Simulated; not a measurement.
Gas-phase electronic energies from the program, PBE0-D4/def2-TZVP geometries. CCSD(T)/CBS adds triple-zeta CCSD(T) − MP2 to the extrapolated MP2 energy (def2 sets, frozen cores). This one scheme is used for every species. Functionals use def2-TZVPP. B3LYP here is the variant with VWN-RPA as its local correlation; programs differ in this. One conformer a species, not always the lowest.

`[SiH3]CN[SiH2]Cl` + `F[Si](S)(Cl)Cl` → `F[Si](Cl)(Cl)S[SiH2]Cl` + `NC[SiH3]`  (ligand exchange at the Si–N bond)

`[SiH3]CN[SiH2]Cl`:

Cartesian coordinates in Å:
```
Si 1.024 1.883 0.469
C 0.287 0.161 0.703
N -0.005 -0.462 -0.581
Si -1.259 -1.588 -0.814
Cl -0.963 -3.406 0.135
H 0.027 2.790 -0.155
H 1.465 2.444 1.774
H 2.202 1.775 -0.436
H -0.649 0.270 1.263
H 0.944 -0.453 1.333
H 0.788 -0.502 -1.204
H -2.500 -1.041 -0.224
H -1.360 -1.871 -2.262
```

`F[Si](S)(Cl)Cl`:

```xyz
6

F     0.489   -1.139   -1.225
Si    0.037   -0.414    0.106
S     0.665    1.588    0.148
Cl    0.913   -1.352    1.668
Cl   -1.978   -0.611    0.189
H    -0.127    1.927   -0.887
```

`F[Si](Cl)(Cl)S[SiH2]Cl`:

Z-matrix (Å, degrees):
```
Si
Cl 1 2.020
Cl 1 2.025 2 110.5
F 1 1.582 2 108.0 3 116.0
S 1 2.101 2 107.8 3 -124.1
Si 5 2.143 1 99.2 2 173.7
Cl 6 2.043 5 111.5 1 -93.3
H 6 1.477 5 110.1 1 27.4
H 6 1.476 5 105.5 1 149.4
```

`NC[SiH3]`:

Cartesian coordinates in Å:
```
N -0.525 1.392 0.279
C 0.357 0.458 -0.411
Si 0.162 -1.271 0.310
H -1.495 1.139 0.146
H -0.412 2.334 -0.074
H 1.395 0.761 -0.241
H 0.225 0.415 -1.505
H -1.272 -1.671 0.253
H 0.609 -1.311 1.726
H 0.956 -2.247 -0.484
```

CCSD(T)/CBS gives +1.4 kJ/mol.

(1) Another level gave -4.4 kJ/mol. Which?
A. SCS-MP2/def2-TZVPP
B. B3LYP/def2-TZVPP
C. PBE0-D4/def2-TZVPP
D. PBE0/def2-TZVPP

Largest T1 diagnostic among the species: 0.011.

Results:

(1) C. PBE0-D4 -4.4, PBE0 -0.2, B3LYP 10.8, SCS-MP2/def2-TZVPP 6.0 kJ/mol.

In def2-TZVPP, CCSD(T) changes the Hartree–Fock value by −10.2 kJ/mol (the triples alone add −2.7 kJ/mol) and MP2 changes it by −13.9 kJ/mol. The D4 term adds −7.7 kJ/mol with B3LYP and −4.2 kJ/mol with PBE0; it sums over pairs of atoms, weighted by their polarisabilities, and B3LYP, whose exchange is more repulsive, gets the larger term.

CCSD(T)/CBS has its own doubt, a few kJ/mol and more with outer-core shells, so smaller differences from it don't rank the levels.

Wall times of runs on species here (6 to 13 atoms): PBE0-D4/def2-TZVPP single point (4 runs), 1.9 to 9 s each on 2 to 4 threads, plus one NVIDIA H100 GPU for one of the runs; CCSD(T)/def2-TZVPP single point (4 runs), 6.5 s to 5.9 min each on 2 to 4 threads, plus one NVIDIA H100 GPU for 2 of the runs; PBE0-D4/def2-TZVP relaxation (4 runs), 18 s to 1.9 min each on 2 to 4 threads, plus one NVIDIA H100 GPU for one of the runs; PBE0-D4/def2-TZVP vibrational analysis, 81 s on 2 threads. They ran on various AMD EPYC and Arm Neoverse processors (where recorded). Some hosts and some GPUs were shared, and the program was a development build.
